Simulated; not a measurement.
The osmium ion Os2+, 74 electrons, occupied as [Kr] 4d10 4f14 5s1 5p6 5d6 6d1 (not the ground configuration). All-electron calculation, scalar-relativistic Kohn-Sham, PBEsol, spin-polarised, spherical densities, finite nucleus; open shells are filled with parallel spins first (spin-orbit coupling, left out, can overturn this in heavy ions); Fermi nuclear charge, rms radius 5.4126 fm. Program: a radial shooting solver on a logarithmic mesh with Libxc functionals.

Normalised radial functions P(r) = r R(r), r in bohr:

r         5s down
0.001243   0.0854
0.001712   0.1069
0.002358   0.1315
0.003247   0.1579
0.004436   0.1824
0.006108   0.2004
0.008412   0.2019
0.01149    0.1749
0.01583    0.1042
0.02179   -0.0165
0.03001   -0.1703
0.041     -0.2945
0.05647   -0.2945
0.07776   -0.0812
0.1062     0.2654
0.1463     0.4549
0.2015     0.1476
0.2775    -0.4682
0.3791    -0.6214
0.522      0.0767
0.7189     0.9669
0.9821     1.1768
1.352      0.7375
1.863      0.2564
2.565      0.0463
3.504      0.0040
4.826      0.0001
6.645      0.0000
9.079      0.0000
12.5       0.0000

5s down (empty): eigenvalue -116.86 eV, 4 radial nodes at r = 0.0210, 0.0840, 0.218, 0.509 bohr, <r> = 0.995 bohr, 90 % of the charge inside 1.42 bohr.

Cost: the run behind this needed 0.28 s (wall time) on one thread (processor not recorded).
